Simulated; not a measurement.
All-electron atom: At XLI in [Kr] 4d9 (the NIST ground configuration). All-electron calculation, scalar-relativistic Kohn-Sham, r2SCAN, spin-polarised, spherical densities, finite nucleus; open shells are filled with parallel spins first (spin-orbit coupling, left out, can overturn this in heavy ions); meta-GGA in the generalised Kohn-Sham scheme; Fermi nuclear charge, rms radius 5.5391 fm. Program: a radial shooting solver on a logarithmic mesh with Libxc functionals. Some entries of the table are withheld. Estimate them.

orbital  occ.  eigenvalue (Ry)  r(max) (bohr)  <r> (bohr)
1s up       1        -7180.510       0.009301     0.01529
1s down     1        -7180.510       0.009301     0.01529
2s up       1        -1408.402        0.05432     0.06431
2s down     1        -1408.266        0.05431     0.06431
2p up       3        -1216.920        0.04556     0.05884
2p down     3        -1216.810        0.04556     0.05884
3s up       1        -439.2285         0.1528      0.1648
3s down     1        -439.2012         0.1528      0.1647
3p up       3        -384.5158         0.1536      0.1670
3p down     3        -384.4768         0.1536      0.1670
3d up       5              (1)         0.1253         (2)
3d down     5              (3)         0.1253         (4)
4s up       1        -187.5509         0.3311      0.3404
4s down     1        -187.2865         0.3311      0.3404
4p up       3        -167.9419         0.3458      0.3555
4p down     3        -167.6837         0.3458      0.3557
4d up       5        -147.1206         0.3423         (5)
4d down     4        -146.8575         0.3423         (6)

Answer. 
(1) 3d up eigenvalue (Ry): -331.8412
(2) 3d up <r> (bohr): 0.1513
(3) 3d down eigenvalue (Ry): -331.7481
(4) 3d down <r> (bohr): 0.1513
(5) 4d up <r> (bohr): 0.3568
(6) 4d down <r> (bohr): 0.3569

The run behind this needed 0.14 s of wall time on one thread (processor not recorded).
